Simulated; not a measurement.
Values are calculated unless marked as measured or tabulated.
The nobelium ion No2+, 100 electrons, occupied as [Hg] 5f14 6p4 6d2 (not the ground configuration).

Code: a radial shooting solver on a logarithmic mesh with Libxc functionals. Model: Dirac Kohn-Sham, LDA (Slater exchange, VWN5 correlation), spin-unpolarised, spherical densities, point nucleus; open shells are shared between the two j in proportion to 2j + 1.

Energy parts (hartree):
total: -36791.1528
kinetic: 48485.5816
electron-nucleus: -98151.4381
Hartree: 13440.1185
exchange-correlation: -565.4148

Orbitals (lengths in bohr, moments of r in powers of bohr):
1s1/2: occ. 2; eigenvalue (hartree) -5509.223; <r> 0.01158
2s1/2: occ. 2; eigenvalue (hartree) -1072.299; <r> 0.04773
2p1/2: occ. 2; eigenvalue (hartree) -1036.767; <r> 0.03803
2p3/2: occ. 4; eigenvalue (hartree) -798.1462; <r> 0.04975
3s1/2: occ. 2; eigenvalue (hartree) -279.6144; <r> 0.1251
3p1/2: occ. 2; eigenvalue (hartree) -263.5872; <r> 0.1169
3p3/2: occ. 4; eigenvalue (hartree) -207.1265; <r> 0.1378
3d3/2: occ. 4; eigenvalue (hartree) -183.0496; <r> 0.1180
3d5/2: occ. 6; eigenvalue (hartree) -172.3962; <r> 0.1240
4s1/2: occ. 2; eigenvalue (hartree) -75.74203; <r> 0.2697
4p1/2: occ. 2; eigenvalue (hartree) -68.33928; <r> 0.2666
4p3/2: occ. 4; eigenvalue (hartree) -52.86696; <r> 0.3063
4d3/2: occ. 4; eigenvalue (hartree) -41.51868; <r> 0.2993
4d5/2: occ. 6; eigenvalue (hartree) -38.81212; <r> 0.3105
4f5/2: occ. 6; eigenvalue (hartree) -23.84044; <r> 0.2922
4f7/2: occ. 8; eigenvalue (hartree) -23.07955; <r> 0.2975
5s1/2: occ. 2; eigenvalue (hartree) -18.10916; <r> 0.5451
5p1/2: occ. 2; eigenvalue (hartree) -15.02580; <r> 0.5606
5p3/2: occ. 4; eigenvalue (hartree) -10.92714; <r> 0.6440
5d3/2: occ. 4; eigenvalue (hartree) -6.50838; <r> 0.7007
5d5/2: occ. 6; eigenvalue (hartree) -5.90955; <r> 0.7290
5f5/2: occ. 6; eigenvalue (hartree) -1.04161; <r> 1.007
5f7/2: occ. 8; eigenvalue (hartree) -0.95286; <r> 1.042
6s1/2: occ. 2; eigenvalue (hartree) -3.12736; <r> 1.197
6p1/2: occ. 1.33333; eigenvalue (hartree) -2.19638; <r> 1.325
6p3/2: occ. 2.66667; eigenvalue (hartree) -1.55102; <r> 1.595
6d3/2: occ. 0.8; eigenvalue (hartree) -0.61481; <r> 2.333
6d5/2: occ. 1.2; eigenvalue (hartree) -0.57542; <r> 2.462

The highest occupied level is 6d5/2 at -15.658 eV. Summed over all electrons, <r^2> = 57.57 bohr^2, which gives a Langevin (diamagnetic) susceptibility term of -45.6 x 10^-6 cm^3/mol.

Cost: the run behind this needed 0.26 s of wall time on one thread of Intel Xeon Platinum 8375C. The host was shared with other jobs, which can slow a run.
